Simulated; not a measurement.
# Molecular dynamics of C₂H₇Al₂Cl

The input (input.yaml):

```yaml
crystal:
  periodic: [false, false, false]
  atoms:
    - { symbol: C, position_ang: [-1.67385, 0.234388, 0.870792] }
    - { symbol: Al, position_ang: [0.084823, 0.060806, 0.113865] }
    - { symbol: Al, position_ang: [1.811478, 1.659696, 0.011051] }
    - { symbol: C, position_ang: [0.387457, -1.718351, -0.580229] }
    - { symbol: Cl, position_ang: [-0.269468, -0.843189, -2.177011] }
    - { symbol: H, position_ang: [-2.122097, 1.218884, 0.67828] }
    - { symbol: H, position_ang: [-1.649452, 0.115636, 1.964288] }
    - { symbol: H, position_ang: [-2.375878, -0.518829, 0.488361] }
    - { symbol: H, position_ang: [1.663549, 3.052478, 0.570508] }
    - { symbol: H, position_ang: [3.153214, 1.354328, -0.606585] }
    - { symbol: H, position_ang: [1.376834, -2.110435, -0.874938] }
    - { symbol: H, position_ang: [-0.30961, -2.560513, -0.424282] }
magnetization:
  spin_polarized: true
basis:
  gaussian: { orbitals: STO-3G }
hamiltonian:
  xc: b3lyp
  dispersion: d4
md:
  timestep: 0.5
  n_steps: 220
  ensemble: nvt_langevin
  temperature: 3000.0
  initial_velocities: maxwell_boltzmann
  seed: 418052
  friction: 1.0
```

Launched with:

```bash
$ dft run input.yaml --threads 1 --pin off --max-ram 2048MiB --backend cpu --events-out ev --progress --plain --runs-dir out
```

It starts from a relaxed structure.

Output, in part (step lines, the closing report, with atoms numbered from 0):

```
md step     0: t =     0.00 fs  T =  2750.0 K  F+E_penalty+E_count = -27584.94117629 eV  E_kin = 4.265580 eV  (22 SCF iters)
[... lines left out ...]
Total energy: -27581.15802182 eV, -1013.5888621214 hartree
Atom 0 at    -1.631700     0.391616     0.762573 Å, force    -0.509618    -0.773806    -0.231374 eV/Å
Atom 1 at     0.099328     0.085778    -0.025279 Å, force     2.169310     1.737603    -1.367238 eV/Å
Atom 2 at     2.027971     1.794525    -0.096014 Å, force    -1.946436    -5.438079    -1.067820 eV/Å
Atom 3 at     0.316069    -1.806847    -0.598047 Å, force    -3.908144    -1.558043     3.352606 eV/Å
Atom 4 at    -0.379696    -0.865152    -2.145638 Å, force    -0.680016    -0.393191    -0.578695 eV/Å
Atom 5 at    -2.022661     1.336726     0.946767 Å, force     1.100621     3.884677     0.371574 eV/Å
Atom 6 at    -1.691226     0.009097     1.732218 Å, force     1.097951    -1.075599     2.808366 eV/Å
Atom 7 at    -2.624836     0.098352     0.536330 Å, force    -1.110311    -2.422182    -2.611883 eV/Å
Atom 8 at     1.531375     2.342546     1.119498 Å, force     0.723031     2.454290     1.808966 eV/Å
Atom 9 at     3.319071     1.094175    -0.610392 Å, force    -0.271348     1.549357     0.250119 eV/Å
Atom 10 at     0.729060    -2.752083    -0.985968 Å, force     1.298679     0.462960    -0.306078 eV/Å
Atom 11 at    -0.647037    -2.324595     0.037326 Å, force     2.036282     1.572014    -2.428543 eV/Å
Dipole moment:     0.452415     0.453462     0.141314 e Å
```

The steps, from the saved trajectory:

| time (fs) | T (K) | potential energy less start (eV) |
| --- | --- | --- |
| 0 | 2750 | 0.000 |
| 3.5 | 3660 | 1.135 |
| 7 | 2977 | 1.691 |
| 10.5 | 3270 | 1.645 |
| 14 | 2867 | 1.970 |
| 17.5 | 3400 | 2.538 |
| 21 | 3898 | 3.900 |
| 24.5 | 4232 | 2.995 |
| 28 | 3120 | 2.809 |
| 31.5 | 2290 | 2.347 |
| 35 | 3113 | 2.837 |
| 38.5 | 2916 | 2.611 |
| 42 | 2091 | 2.800 |
| 45.5 | 2068 | 2.157 |
| 49 | 3436 | 2.836 |
| 52.5 | 4683 | 2.677 |
| 56 | 2696 | 2.412 |
| 59.5 | 4405 | 2.401 |
| 63 | 3410 | 2.612 |
| 66.5 | 2047 | 1.808 |
| 70 | 2810 | 2.134 |
| 73.5 | 3081 | 2.356 |
| 77 | 2200 | 1.845 |
| 80.5 | 2379 | 2.469 |
| 84 | 2611 | 4.068 |
| 87.5 | 2298 | 3.810 |
| 91 | 1978 | 4.349 |
| 94.5 | 3970 | 3.093 |
| 98 | 3519 | 3.924 |
| 101.5 | 2725 | 4.479 |
| 105 | 2485 | 4.096 |
| 108.5 | 2413 | 3.348 |

The run went to its last step. A run of 0.11 ps of so small a system gives no equilibrium averages. The friction is so strong that the motion is overdamped, so the time scale means little. Limits of this set-up: minimal basis.

The same pairs are bonded in the first frame and the last. Pairs count as bonded within 1.25 times the sum of covalent radii (0.12 Å more for H–H).

Last frame:

```xyz
12
Properties=species:S:1:pos:R:3
C -1.632 0.392 0.763
Al 0.099 0.086 -0.025
Al 2.028 1.794 -0.096
C 0.316 -1.807 -0.598
Cl -0.380 -0.865 -2.146
H -2.023 1.337 0.947
H -1.691 0.009 1.732
H -2.625 0.098 0.536
H 1.531 2.342 1.119
H 3.319 1.094 -0.610
H 0.729 -2.752 -0.986
H -0.647 -2.325 0.037
```

Run time: 14 min on 1 thread of Arm Neoverse V2, with other jobs on the host, peak memory 0.16 GiB.
